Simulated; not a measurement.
The numbers below are computed, except where a source is named.
All-electron atom: the hafnium ion Hf4+ in [Xe] 4f14.

Level of theory: scalar-relativistic Kohn-Sham, PBE, spin-polarised, spherical densities, finite nucleus; Fermi nuclear charge, rms radius 5.347 fm (a radial shooting solver on a logarithmic mesh with Libxc functionals).

Energy parts (hartree):
| part | energy |
|---|---|
| total | -15073.3387 |
| kinetic | 16510.3944 |
| electron-nucleus | -37078.2126 |
| Hartree | 5800.9170 |
| exchange-correlation | -306.4376 |

Orbitals (lengths in bohr, moments of r in powers of bohr; r(90%) holds 90 % of the orbital's charge):
| orbital | occ. | eigenvalue (hartree) | r(90%) | <r^4> | <r^2> |
|---|---|---|---|---|---|
| 1s | 2 | -2399.980 | 0.0345 | 6.624e-07 | 0.0004952 |
| 2s | 2 | -411.7262 | 0.125 | 0.0001007 | 0.007642 |
| 2p | 6 | -361.7841 | 0.117 | 0.00007815 | 0.006284 |
| 3s | 2 | -94.97803 | 0.306 | 0.003732 | 0.04977 |
| 3p | 6 | -80.05120 | 0.312 | 0.003986 | 0.05040 |
| 3d | 10 | -62.36472 | 0.293 | 0.003093 | 0.04186 |
| 4s | 2 | -20.34055 | 0.673 | 0.08915 | 0.2476 |
| 4p | 6 | -15.44307 | 0.724 | 0.1188 | 0.2819 |
| 4d | 10 | -9.10817 | 0.804 | 0.1798 | 0.3325 |
| 4f | 14 | -2.12854 | 1.13 | 0.8236 | 0.5731 |
| 5s | 2 | -3.96306 | 1.61 | 2.946 | 1.418 |
| 5p | 6 | -2.78222 | 1.90 | 5.563 | 1.920 |
| 5d | 0 | -1.42461 | 2.71 | 22.45 | 3.743 |
| 6s | 0 | -1.29195 | 3.65 | 77.57 | 7.456 |

The highest occupied level is 4f at -57.920 eV. Summed over all electrons, <r^2> = 28.77 bohr^2, which gives a Langevin (diamagnetic) susceptibility term of -22.8 x 10^-6 cm^3/mol. The density falls to 0.001 e/bohr^3 at r = 2.88 bohr.

The run behind this took 0.37 s (wall time) on one thread (processor not recorded).
